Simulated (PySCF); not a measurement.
Species: C5H14AlP.
Atom-mapped SMILES: `[CH3:1][P+:2]([CH3:3])([AlH3-:4])[CH:5]1[CH2:6][CH2:7]1`

Definitions: NICS(0) = −σiso at the ring centroid; NICS(1) = −σiso and NICS(1)zz = −σzz at ±1 Å along the ring normal z. Level: GIAO KT3/pcSseg-1 (PySCF, non-relativistic, gas phase) on the PBE0-D3(BJ)/def2-SVP geometry, one conformer.

Ring bond lengths (Å): C5–C6 1.508, C6–C7 1.491, C7–C5 1.508.

Task: What do the NICS probes read (ppm)?

Result: 
```tsv
ring	type	NICS(0)	NICS(1), two faces	NICS(1)zz, two faces	rms pucker (Å)	centre to ring atoms, mean (Å)
C5–C6–C7	3-membered carbocycle; formal bonds all single	-42.5	-8.5 / -7.8	-23.2 / -23.0	0.00	0.87
```

Task: What do they say, and how far can they be read as aromaticity?

Result: 
- C5–C6–C7: mean NICS(1)zz -23.1 ppm, shielded. C5, C6, C7 have four or more neighbours, so the value isn't read as a sign of a π ring current. NICS(0) lies 34 ppm below the mean NICS(1).

Task: Give the inner angles of the rings.

Result: 
- C5–C6–C7: C5 59.3°, C6 60.4°, C7 60.4°; sum 180.0° against 180° for a flat convex ring.

Task: What are the shieldings of the ring atoms and their hydrogens in the same run (means over atoms taken as equivalent)?

Result: 
| atoms | environment | σ isotropic (ppm) |
| --- | --- | --- |
| C5 | sp3 carbon bound to phosphorus | 173.0 |
| C6 (×2) | three-membered-ring carbon | 176.1 |
| H on C5 | methine hydrogen | 30.91 |
| H on C6 (×2) | methylene hydrogen | 30.22 |
| H on C6 (×2) | methylene hydrogen | 30.57 |

Task: How do the values depend on the level or the medium?

Result: 
```tsv
level	NICS(0), C5–C6–C7	mean NICS(1)zz, C5–C6–C7
KT3/pcSseg-1, gas	-42.5	-23.1
PBE0/pcSseg-1, gas	-44.3	-24.4
PBE0/pcSseg-1, IEF-PCM dimethylsulfoxide	-44.4	-24.5
```

The geometry is the same throughout; the continuum's cavity takes Bondi-type radii × 1.2.

The values belong to the conformer `[CH3:1][P+:2]([CH3:3])([AlH3-:4])[CH:5]1[CH2:6][CH2:7]1`: C1–P2–C5–C6 160°.

Wall time of the runs with 21 atoms in the input: PBE0/pcSseg-1 NMR shielding (2 runs), 37 to 44 s each; KT3/pcSseg-1 NMR shielding, 43 s. They ran on one thread of Arm Neoverse V2. The times give a sense of scale, and aren't a controlled comparison. The hosts were shared with other jobs.
